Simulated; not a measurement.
`CCCCCCCCCCCCCCB(O)O`. Total charge 0; singlet. Geometry r2SCAN-D4/def2-SVP, basis def2-TZVP.

```
run  HOMO (eV)  LUMO (eV)
  A      -7.26       0.38
  B      -8.42       0.56
  C      -9.83       1.29
  D     -10.81       2.33
  E      -6.96      -0.24
  F     -11.13       2.59
```

LC-ωPBE has ω = 0.4 bohr⁻¹. Single mean-field runs in def2-TZVP are fitted with def2-universal-jkfit.

The runs used CAM-B3LYP, LC-ωPBE, PBE, PBE0, r2SCAN, ωB97X-V. Estimate which is which.

A r2SCAN (0 % exact exchange); B PBE0 (25 % exact exchange); C CAM-B3LYP (range-separated); D ωB97X-V (range-separated); E PBE (0 % exact exchange); F LC-ωPBE (range-separated). Exact exchange lowers occupied and raises empty levels; among semilocal functionals meta-GGAs tend to open the gap a little, and such runs are hard to tell apart. The gap grows from 6.73 eV (PBE) to 13.72 eV (LC-ωPBE).

Timing: 6 timed runs behind this (inputs of 48 atoms) took 7.5 to 14 s of wall time each (median 9.5 s), on one NVIDIA H100 GPU, with 2 threads of AMD EPYC 7R13. The hosts and some GPUs were shared, and the program was a development build.
